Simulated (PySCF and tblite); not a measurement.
Computed ¹H and ¹³C shifts (ppm) of 4 molecules with 5 carbons each, averaged over conformers at 298.15 K: GIAO KT2/pcSseg-1 (IEF-PCM, chloroform) on GFN2-xTB geometries, unscaled, against TMS (¹H), TMS (¹³C) at the same level; H on other atoms than carbon is left out (PySCF, tblite).

P. ¹H: 4.75 (1H), 2.21 (2H), 2.17 (2H), 2.08 (2H), 1.88 (2H) ¹³C: 69.1 (1C), 43.7 (2C), 25.2 (2C)
Q. ¹H: 5.90 (2H), 2.61 (4H), 1.89 (2H) ¹³C: 128.4 (2C), 38.0 (2C), 25.4 (1C)
R. ¹H: 6.84 (1H), 6.29 (1H), 6.19 (1H), 4.12 (3H) ¹³C: 167.0 (1C), 120.5 (1C), 108.1 (1C), 96.9 (1C), 61.3 (1C)
S. ¹H: 6.69 (1H), 6.16 (1H), 6.16 (1H), 4.48 (2H), 1.36 (3H) ¹³C: 163.4 (1C), 130.5 (1C), 128.0 (1C), 64.7 (1C), 16.7 (1C)

The molecules:
1. C5H6OS, SMILES COc1cccs1
2. cyclopentene, C₅H₈, SMILES C1=CCCC1
3. C5H8O2, SMILES C=CC(=O)OCC
4. C₅H₉Br, SMILES BrC1CCCC1

(1) Which spectrum belongs to which molecule?

Unscaled shifts at such levels can be off by 15 ppm or more for ¹³C and 0.8 ppm for ¹H.

For scale, the study of COc1cccs1 took 95 s on 1 thread of Arm Neoverse V1 (shared host) (rough), launched as `OMP_NUM_THREADS=1 python ens_run.py task.json out`.

## Answers

(1) P is 4; Q is 2; R is 1; S is 3.

Assigned:
1. [CH3:1][O:2][c:3]1[cH:4][cH:5][cH:6][s:7]1: ¹³C: 167.0 (C3), 120.5 (C5), 108.1 (C6), 96.9 (C4), 61.3 (C1) ppm.
2. [CH:1]1=[CH:2][CH2:3][CH2:4][CH2:5]1: ¹³C: 128.4 (C1/C2), 38.0 (C3/C5), 25.4 (C4) ppm.
3. [CH2:1]=[CH:2][C:3](=[O:4])[O:5][CH2:6][CH3:7]: ¹³C: 163.4 (C3), 130.5 (C1), 128.0 (C2), 64.7 (C6), 16.7 (C7) ppm.
4. [Br:1][CH:2]1[CH2:3][CH2:4][CH2:5][CH2:6]1: ¹³C: 69.1 (C2), 43.7 (C3/C6), 25.2 (C4/C5) ppm.
